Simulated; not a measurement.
Es4+, 95 electrons, occupied as [Xe] 4f14 5d10 5f9 6s1.75 6p6 7p0.25 (fractional occupations, a model configuration).

All-electron calculation, Dirac Kohn-Sham, PBEsol, spin-unpolarised, spherical densities, finite nucleus; open shells are shared between the two j in proportion to 2j + 1; Fermi nuclear charge, rms radius 5.85 fm (estimated from 0.836 A^(1/3) + 0.57 fm). Program: a radial shooting solver on a logarithmic mesh with Libxc functionals.

Energy parts (hartree):
part                       energy
total                 -33957.7234
kinetic                43392.7396
electron-nucleus      -89175.0202
Hartree                12364.6946
exchange-correlation    -540.1374

Orbitals (lengths in bohr, moments of r in powers of bohr):
| orbital | occ. | eigenvalue (hartree) | <r> | <r^4> |
|---|---|---|---|---|
| 1s1/2 | 2 | -5093.238 | 0.01221 | 1.316e-07 |
| 2s1/2 | 2 | -980.2918 | 0.05033 | 0.00001714 |
| 2p1/2 | 2 | -949.2576 | 0.04025 | 9.529e-06 |
| 2p3/2 | 4 | -745.4458 | 0.05149 | 0.00002060 |
| 3s1/2 | 2 | -254.4751 | 0.1315 | 0.0006086 |
| 3p1/2 | 2 | -239.9560 | 0.1229 | 0.0005071 |
| 3p3/2 | 4 | -192.1021 | 0.1430 | 0.0008871 |
| 3d3/2 | 4 | -169.1337 | 0.1227 | 0.0005503 |
| 3d5/2 | 6 | -159.8638 | 0.1285 | 0.0006423 |
| 4s1/2 | 2 | -68.82611 | 0.2840 | 0.01191 |
| 4p1/2 | 2 | -62.06765 | 0.2809 | 0.01186 |
| 4p3/2 | 4 | -49.13208 | 0.3194 | 0.01949 |
| 4d3/2 | 4 | -38.41775 | 0.3133 | 0.01958 |
| 4d5/2 | 6 | -36.10766 | 0.3244 | 0.02232 |
| 4f5/2 | 6 | -21.98655 | 0.3076 | 0.02105 |
| 4f7/2 | 8 | -21.34889 | 0.3129 | 0.02240 |
| 5s1/2 | 2 | -17.14576 | 0.5782 | 0.1953 |
| 5p1/2 | 2 | -14.36193 | 0.5957 | 0.2256 |
| 5p3/2 | 4 | -11.02628 | 0.6761 | 0.3745 |
| 5d3/2 | 4 | -6.93379 | 0.7393 | 0.5749 |
| 5d5/2 | 6 | -6.43568 | 0.7665 | 0.6654 |
| 6s1/2 | 1.75 | -3.81602 | 1.246 | 4.241 |
| 6p1/2 | 2 | -2.95112 | 1.365 | 6.274 |
| 6p3/2 | 4 | -2.36224 | 1.580 | 11.24 |
| 5f5/2 | 3.85714 | -1.94612 | 1.035 | 3.009 |
| 5f7/2 | 5.14286 | -1.87107 | 1.060 | 3.337 |
| 7p1/2 | 0.0833333 | -1.03307 | 3.100 | 157.6 |
| 7p3/2 | 0.166667 | -0.91515 | 3.474 | 245.3 |

The highest occupied level is 7p3/2 at -24.903 eV. The density falls to 0.001 e/bohr^3 at r = 3.47 bohr. The electron density at the nucleus is 1.119e+07 e/bohr^3. Summed over all electrons, <r^2> = 47.30 bohr^2, which gives a Langevin (diamagnetic) susceptibility term of -37.5 x 10^-6 cm^3/mol.

Run time: the run behind this took 0.2 s on one thread (processor not recorded).
